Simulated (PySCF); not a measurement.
HSi, SMILES [SiH] (connectivity only; charge and spin as stated), charge +1, multiplicity 1. Heavy atoms are numbered as in [SiH:1]. Hydrogens are named by the atom that carries them.

Geometry: PBE-D3(BJ)/def2-TZVPD.

The numbers are results of r2SCAN/def2-TZVPD (PySCF), not measurements.

Mulliken values depend strongly on the basis, most of all with diffuse functions as here. Atomic charges (e), one atom of each kind:

```tsv
atom	IAO	meta-Löwdin	Mulliken
Si1 (SiH)	1.05	[?]	0.92
H on Si1	-0.05	[?]	0.08
```

### Question
Some entries are withheld; supply them. (Estimate from the structure and the level; the computed values follow.)

### Answer

- Si1 (SiH), meta-Löwdin: 1.01
- H on Si1, meta-Löwdin: -0.01
